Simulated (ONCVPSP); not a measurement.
**Building the ONCV potential for neodymium (Nd) (revPBE, scalar-relativistic).**

Input for ONCVPSP 4.0.1:

```
# ATOM AND REFERENCE CONFIGURATION
# atsym  z   nc   nv     iexc    psfile
  Nd 60.00    9    5  -102130      upf
#
#   n    l    f
    1    0    2.00
    2    0    2.00
    2    1    6.00
    3    0    2.00
    3    1    6.00
    3    2   10.00
    4    0    2.00
    4    1    6.00
    4    2   10.00
    4    3    4.00
    5    0    2.00
    5    1    6.00
    6    0    1.50
    6    1    0.50
#
# PSEUDOPOTENTIAL AND OPTIMIZATION
# lmax
    3
#
#   l,   rc,      ep,       ncon, nbas, qcut
    0    2.55    0.00    5    7    4.50
    1    2.70    0.00    4    7    4.40
    2    2.15    0.23    4    8    3.90
    3    0.95    0.00    4    9   20.20
#
# LOCAL POTENTIAL
# lloc, lpopt,  rc(5),   dvloc0
    4    5    0.80   -1.00
#
# VANDERBILT-KLEINMAN-BYLANDER PROJECTORs
# l, nproj, debl
    0    2    2.70
    1    2    2.40
    2    2    0.70
    3    2    3.60
#
# MODEL CORE CHARGE
# icmod, fcfact, rcfact
    1    0.15    0.00
#
# LOG DERIVATIVE ANALYSIS
# epsh1, epsh2, depsh
   -3.00    5.00    0.02
#
# OUTPUT GRID
# rlmax, drl
    6.00    0.01
#
# TEST CONFIGURATIONS
# ncnf
    4
# nvcnf
#   n    l    f
    5
    4    3    4.00
    5    0    2.00
    5    1    6.00
    6    0    2.00
    6    1    0.00
#
    5
    4    3    4.00
    5    0    2.00
    5    1    6.00
    6    0    1.00
    6    1    0.00
#
    5
    4    3    4.00
    5    0    2.00
    5    1    6.00
    6    0    0.00
    6    1    0.00
#
    6
    4    3    3.00
    5    0    2.00
    5    1    6.00
    6    0    2.00
    6    1    0.00
    5    2    1.00
#
```

Command:

```bash
oncvpsp.x < Nd.dat > Nd.out
```

Resulting log (shortened: citation, most of the input echo, consistency checks and plot data are left out):

```
ONCVPSP  (Optimized Norm-Conservinng Vanderbilt PSeudopotential)
scalar-relativistic version 4.0.1

test_data: must have ncon+3 <= nbas <= ncon+5, l=   0
 for nproj=2
ERROR: test_data found   1 ERROR; stopping
```

The run stopped because the input breaks a rule of the program on the basis size: nbas must lie between ncon + 3 and ncon + 5.

The run took about 0.02 s on one core of a shared server CPU.
